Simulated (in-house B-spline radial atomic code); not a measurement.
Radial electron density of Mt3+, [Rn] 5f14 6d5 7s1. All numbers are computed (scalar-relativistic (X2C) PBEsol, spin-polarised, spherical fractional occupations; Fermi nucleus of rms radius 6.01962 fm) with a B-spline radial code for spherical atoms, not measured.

One-electron X2C: radii and densities carry no picture-change correction, so inner-shell <1/r> comes out high (for 1s by about 2 % at Z = 33, 5 % at 54, 10 % at 75, 30 % at 118) and <r> low.

Columns: r (bohr), 4πr²n(r) (electrons per bohr), bar.

```
0.000183    20.59 ####
 0.00023    26.45 #####
0.000289    33.45 #######
0.000363    41.78 ########
0.000455    51.56 ##########
0.000572    63.19 ############
0.000718    76.58 ###############
0.000901     91.8 ##################
 0.00113    108.7 #####################
 0.00142      127 #########################
 0.00178    145.5 ############################
 0.00224    163.6 ################################
 0.00281      179 ###################################
 0.00352    189.5 #####################################
 0.00442    193.4 ######################################
 0.00555    188.9 #####################################
 0.00697    176.4 ##################################
 0.00874    159.8 ###############################
   0.011    145.9 ############################
  0.0138    144.3 ############################
  0.0173    160.9 ###############################
  0.0217      192 #####################################
  0.0272    220.8 ###########################################
  0.0342    225.6 ############################################
  0.0429    201.8 #######################################
  0.0539    177.4 ###################################
  0.0676    187.5 #####################################
  0.0849    219.2 ###########################################
   0.107    214.5 ##########################################
   0.134    168.6 #################################
   0.168    150.7 #############################
   0.211    171.5 #################################
   0.264    153.7 ##############################
   0.332    94.42 ##################
   0.417    67.96 #############
   0.523    69.71 ##############
   0.657    57.78 ###########
   0.824    38.09 #######
    1.03    24.55 #####
     1.3       15 ###
    1.63    8.295 ##
    2.05    4.061 #
    2.57    1.661 
    3.22    0.473 
    4.05  0.07772 
    5.08 0.006546 
    6.37 0.0002249 
       8 2.643e-06
```

On this grid the curve has 5 maxima, near 0.00442, 0.0342, 0.0849, 0.211, 0.523 bohr.

The 7s up radial function P(r) = rR(r), positive near the nucleus:

| r (bohr) | P |
| --- | --- |
| 0.000183 | 0.03739 |
| 0.000289 | 0.04756 |
| 0.000455 | 0.05882 |
| 0.000718 | 0.07116 |
| 0.00113 | 0.0836 |
| 0.00178 | 0.09421 |
| 0.00281 | 0.09886 |
| 0.00442 | 0.0906 |
| 0.00697 | 0.06004 |
| 0.0138 | -0.0373 |
| 0.0217 | -0.104 |
| 0.0342 | -0.0915 |
| 0.0539 | 0.05004 |
| 0.0849 | 0.1515 |
| 0.134 | -0.05982 |
| 0.211 | -0.1805 |
| 0.332 | 0.2219 |
| 0.523 | 0.04957 |
| 0.824 | -0.4299 |
| 1.3 | 0.201 |
| 2.05 | 0.8036 |
| 3.22 | 0.4426 |
| 5.08 | 0.06154 |
| 8 | 0.00135 |

The calculation behind this took 0.23 s of wall time on one thread (processor not recorded).
